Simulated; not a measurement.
Basis sets compared for SnH2Me(vinyl) (C₃H₈Sn). The state is a singlet with charge 0. Geometry r2SCAN-D4/def2-SVP. The program on 2 threads of AMD EPYC 9R14 on a shared host; times are rough, and most runs start from earlier orbitals.

Cartesian coordinates in Å:
```
C -0.856 -0.497 1.955
C -0.151 0.220 -1.429
C 0.434 1.268 -2.024
Sn 0.601 -0.673 0.372
H 0.949 -2.336 0.107
H 2.045 0.164 0.782
H -0.472 -0.953 2.879
H -1.787 -1.008 1.667
H -1.076 0.564 2.144
H -1.062 -0.197 -1.882
H 1.346 1.735 -1.629
H 0.029 1.715 -2.942
```

In the def2 sets Sn takes a core potential; there is no spin–orbit coupling. Another isomer (singlet) lies 0.03 eV lower at PBE-D4/def2-SVP; other spin states weren't run for this one.

Binding counts from free atoms (C triplet, Sn triplet, H doublet) in the same basis, without a counterpoise term.

```tsv
level	functions	energy (Eh)	HOMO (eV)	LUMO (eV)	binding per atom (eV)	wall time
PBE-D4/def2-SVP	108	-333.1099	-6.46	-1.09	3.68	0.9 s
PBE0-D4/def2-SVP	108	-333.1449	-7.61	-0.09	3.64	1.2 s
```

(1) Estimate the rows for PBE-D4/def2-TZVP (with forces), PBE0-D4/def2-TZVP.

Answers

(1) 
```
                         level  functions  energy (Eh)  HOMO (eV)  LUMO (eV)  binding per atom (eV)  wall time
PBE-D4/def2-TZVP (with forces)        191    -333.2540      -6.56      -1.29                   3.67      2.1 s
             PBE0-D4/def2-TZVP        191    -333.2841      -7.67      -0.31                   3.63      2.5 s
```
